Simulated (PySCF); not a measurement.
## What settings do to a single point of [Sm4F4]4+

The sound run of [Sm4F4]4+ (singlet in the valence; each metal's 4f electrons, 6 of them, lie in its core potential, out of spins and levels) uses PySCF 2.14.0, RKS BP86, Sm lcecp-0-SVP with ECP52, F def2-SVP; non-relativistic Hamiltonian with scalar-relativistic core potentials where named; density fitting; no spin-orbit coupling, grid (50, 194), threshold 1e-8 Eh and 55 cycles, at the relaxed geometry:

```xyz
8

Sm    1.4370    1.4370    1.4370
Sm    1.4370   -1.4370   -1.4370
Sm   -1.4370    1.4370   -1.4370
Sm   -1.4370   -1.4370    1.4370
F     0.9795    0.9795   -0.9795
F     0.9795   -0.9795    0.9795
F    -0.9795    0.9795    0.9795
F    -0.9795   -0.9795   -0.9795
```

There Sm1 has a Mulliken charge of 1.47 e and the dipole about the centre of mass is 0.00 D. Each run below changes one thing and starts from free metal ions and neutral atoms unless it says otherwise; with 55 cycles, smearing, a level shift and second-order steps follow where DIIS fails, and their cycles count. Energy shifts count from the sound run. On f atoms grids over 110 angular points are at least (60, 302).

| change | outcome | cycles | energy shift (eV) | largest force component (eV/Å) | charge on Sm1 (e) | dipole about the centre of mass (D) |
| --- | --- | --- | --- | --- | --- | --- |
| start from a density of up to 30 smeared cycles (not counted) | converged | 6 | 0.0000 | 0.00 | 1.47 | 0.00 |
| charge changed by -3, spin kept, limit 73 cycles | refused | – | – | – | – | – |
| all coordinates × 0.94 | converged | 10 | 0.81 | 1.33 | 1.46 | 0.00 |

How does the run with this change end: threshold 1e-06?

outcome converged, cycles 9, energy shift (eV) 0.0000, largest force component (eV/Å) 0.00, charge on Sm1 (e) 1.47, dipole about the centre of mass (D) 0.00.

Forces carry noise of the integration grid, about 0.01 to 0.03 eV/Å.

An lcecp potential fixes the number of 4f electrons, so in runs with it no electron can move into or out of that shell.

Timing: 5 of the runs behind this (PySCF; inputs of 8 atoms) took 49 s to 6.3 min of wall time each (median 60 s), on 4 threads of Intel Xeon at 2.5 GHz (Skylake/Cascade Lake). The hosts were shared with other jobs, which can slow a run.
